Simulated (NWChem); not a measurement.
```tsv
	SMILES	formula	geometry optimised at
A	CC#CCN	C4H7N	B3LYP/6-31G* (spherical d)
B	CC=C=CN	C4H7N	B3LYP/6-31G* (spherical d)
C	[Si](O)OC	CH4O2Si, singlet	B3LYP/6-31G* (spherical d)
D	N1(C=CC1)C	C4H7N	B3LYP/6-31G* (spherical d)
```

Question: Rank by dipole moment, lowest first, as NWChem gives it at BLYP/def2-TZVP. Flexible species stand in one conformer each, which need not be the lowest.

Answer: D (0.73 D), B (1.08 D), A (1.62 D), C (2.09 D)
